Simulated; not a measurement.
Results at the PBE0-D4/def2-TZVP geometry: HOMO energy (B3LYP/def2-TZVPP) -6.71 eV; LUMO energy (ωB97M-V/def2-TZVPP) 1.86 eV; size of the dipole moment (B3LYP/def2-TZVPP) 2.62 D.

Each molecule was computed in one conformer, which needn't be the lowest.

Task: Which molecule gave them?
A. `CC(=O)C(C)(C)C(C)(C)C`
B. `CN(N)c1ccccc1`
C. `O=C(O)c1cccc(Br)c1`
D. `COC(C)(C)OC`

Result: A. The others give `COC(C)(C)OC`: -7.35, 2.67, 0.06; `CN(N)c1ccccc1`: -5.55, 1.87, 0.62; `O=C(O)c1cccc(Br)c1`: -7.14, 0.26, 2.84.

B3LYP here is the variant with VWN-RPA as its local correlation; programs differ in this.

Wall time of a run on species here: PBE0-D4/def2-TZVP vibrational analysis, 5.2 min. It ran on one NVIDIA H100 GPU, with 5 threads of AMD EPYC 7R13. Shared host and GPU; development build.
